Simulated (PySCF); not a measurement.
Input for PySCF:
```python
from pyscf import gto, scf, dft, solvent

mol = gto.Mole()
mol.atom = '''
    C    -0.740400    1.610400   -0.386000
    Si    0.156700    0.123700    0.395900
    C     1.632300   -0.414800   -0.682200
    C    -1.052100   -1.323900    0.661200
    Cl    0.876600    0.698800    2.221400
    H    -1.153400    1.354700   -1.356700
    H    -1.559700    1.952400    0.240000
    H    -0.066500    2.450800   -0.526400
    H     2.178700   -1.235000   -0.225600
    H     1.303200   -0.745200   -1.663000
    H     2.333000    0.401900   -0.829500
    H    -1.444600   -1.687500   -0.283100
    H    -1.897100   -1.026600    1.275700
    H    -0.566800   -2.159600    1.158300
'''
mol.basis = '6-31g'
mol.charge = 0
mol.spin = 2
mol.verbose = 4
mol.build()

mf = dft.UKS(mol)
mf.xc = 'b3lyp'
mf = mf.ddCOSMO()
mf.with_solvent.eps = 19.264
mf.kernel()
```

Q: Estimate the <S^2> that B3LYP/6-31G, ddCOSMO(2-propanol) run with PySCF returns for this input.

A: 2.003

Q: Predict the nuclear repulsion energy from B3LYP/6-31G, ddCOSMO(2-propanol).

A: 298.0923 Eh

Q: Predict the dipole moment from B3LYP/6-31G, ddCOSMO(2-propanol).

A: 3.82 D

Q: What is the computed total energy (B3LYP/6-31G, ddCOSMO(2-propanol))?

A: -869.150715 Ha

The input sets a triplet, which is an excited state of chlorotrimethylsilane: its ground state is a closed-shell singlet. The triplet solution on which the SCF converged isn't shown to be the lowest triplet.
